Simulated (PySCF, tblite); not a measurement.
Isomers of C7H6NP. Method: GFN2-xTB as coded in tblite; computed harmonic values from a numerical Hessian at the method's own geometry, unscaled. Errors from tens to a few hundred cm⁻¹ against measured bands are possible. One conformer each.

Electronic energies: PBE0/pcSseg-1 single points on the GFN2-xTB geometries (PySCF, gas phase).

| SMILES | electronic energy, lowest = 0 (kcal/mol) |
| --- | --- |
| Cc1ccpcc1C#N | 0.7 |
| Cc1cpcc(C#N)c1 | 1.2 |
| Cc1cc(C#N)ccp1 | 1.1 |
| Cc1pcccc1C#N | 1.3 |
| Cc1cpccc1C#N | 0.0 |
| Cc1ccpc(C#N)c1 | 0.2 |
| C#Cc1nccpc1C | 41.6 |
| Cc1cccc(C#N)p1 | 0.9 |
| C=C=Pc1cccnc1 | 32.3 |

Question: How do GFN2-xTB zero-point energies change the relative energies?

Answer: 
```json
{"SMILES": "Cc1cpccc1C#N", "ZPE (kcal/mol)": "67.4", "of it from modes above 1550 cm⁻¹": "29.4", "electronic (kcal/mol)": "0.0", "with ZPE, lowest = 0 (kcal/mol)": "0.0", "lowest mode (cm⁻¹)": "75", "rings": "1"}
{"SMILES": "Cc1ccpc(C#N)c1", "ZPE (kcal/mol)": "67.4", "of it from modes above 1550 cm⁻¹": "31.6", "electronic (kcal/mol)": "0.2", "with ZPE, lowest = 0 (kcal/mol)": "0.1", "lowest mode (cm⁻¹)": "16i", "rings": "1"}
{"SMILES": "Cc1ccpcc1C#N", "ZPE (kcal/mol)": "67.4", "of it from modes above 1550 cm⁻¹": "29.4", "electronic (kcal/mol)": "0.7", "with ZPE, lowest = 0 (kcal/mol)": "0.6", "lowest mode (cm⁻¹)": "35", "rings": "1"}
{"SMILES": "Cc1cccc(C#N)p1", "ZPE (kcal/mol)": "67.5", "of it from modes above 1550 cm⁻¹": "31.6", "electronic (kcal/mol)": "0.9", "with ZPE, lowest = 0 (kcal/mol)": "0.9", "lowest mode (cm⁻¹)": "67", "rings": "1"}
{"SMILES": "Cc1cc(C#N)ccp1", "ZPE (kcal/mol)": "67.4", "of it from modes above 1550 cm⁻¹": "31.6", "electronic (kcal/mol)": "1.1", "with ZPE, lowest = 0 (kcal/mol)": "1.0", "lowest mode (cm⁻¹)": "58", "rings": "1"}
{"SMILES": "Cc1cpcc(C#N)c1", "ZPE (kcal/mol)": "67.4", "of it from modes above 1550 cm⁻¹": "29.5", "electronic (kcal/mol)": "1.2", "with ZPE, lowest = 0 (kcal/mol)": "1.2", "lowest mode (cm⁻¹)": "39", "rings": "1"}
{"SMILES": "Cc1pcccc1C#N", "ZPE (kcal/mol)": "67.4", "of it from modes above 1550 cm⁻¹": "29.4", "electronic (kcal/mol)": "1.3", "with ZPE, lowest = 0 (kcal/mol)": "1.3", "lowest mode (cm⁻¹)": "91", "rings": "1"}
{"SMILES": "C=C=Pc1cccnc1", "ZPE (kcal/mol)": "66.4", "of it from modes above 1550 cm⁻¹": "33.3", "electronic (kcal/mol)": "32.3", "with ZPE, lowest = 0 (kcal/mol)": "31.2", "lowest mode (cm⁻¹)": "6i", "rings": "1"}
{"SMILES": "C#Cc1nccpc1C", "ZPE (kcal/mol)": "66.3", "of it from modes above 1550 cm⁻¹": "29.6", "electronic (kcal/mol)": "41.6", "with ZPE, lowest = 0 (kcal/mol)": "40.4", "lowest mode (cm⁻¹)": "80", "rings": "1"}
```

The zero-point energies span 1.2 kcal/mol, from `C#Cc1nccpc1C` to `Cc1cccc(C#N)p1`. Slightly imaginary modes are left out of the zero-point energy: `Cc1ccpc(C#N)c1` 15.5i cm⁻¹ and `C=C=Pc1cccnc1` 6.3i cm⁻¹. The order is unchanged.

Question: And how do the electronic energies of GFN2-xTB itself compare?

Answer: `Cc1cpccc1C#N` 0.0; `Cc1ccpc(C#N)c1` 0.3; `Cc1ccpcc1C#N` 1.0; `Cc1cccc(C#N)p1` 1.4; `Cc1cc(C#N)ccp1` 1.5; `Cc1cpcc(C#N)c1` 0.9; `Cc1pcccc1C#N` 2.0; `C=C=Pc1cccnc1` 22.4; `C#Cc1nccpc1C` 22.2 kcal/mol, lowest = 0. Against the energies above, taken from the same isomer `Cc1cpccc1C#N`, the largest difference is 19.4 kcal/mol.

Question: What do entropy and thermal enthalpy add at 298.15 K and 1 bar (rigid rotor, harmonic oscillator, one conformer each)?

Answer: 
```
        SMILES  point group  symmetry number  S (cal/(mol K))  H − H(0) (kcal/mol)  ZPE + H − H(0) − TS (kcal/mol)
  Cc1cpccc1C#N           Cs                1             92.0                 6.05                            46.1
  Cc1ccpcc1C#N           Cs                1             93.6                 6.10                            45.6
Cc1cccc(C#N)p1           Cs                1             92.7                 6.12                            46.0
Cc1cc(C#N)ccp1           Cs                1             92.9                 6.11                            45.8
  Cc1pcccc1C#N           Cs                1             91.6                 6.05                            46.2
  C#Cc1nccpc1C           Cs                1             92.8                 6.25                            44.9
```

Not tabulated: `Cc1ccpc(C#N)c1` (lowest mode only 16i cm⁻¹); `Cc1cpcc(C#N)c1` (point group not settled); `C=C=Pc1cccnc1` (lowest mode only 6i cm⁻¹).

Wall times with 15 atoms in the input, where recorded: PBE0/pcSseg-1 NMR shielding in PySCF (9 runs), 21 to 98 s each. They ran on one thread of various AMD EPYC and Arm Neoverse processors (where recorded). Some hosts were shared with other jobs, which can slow a run.
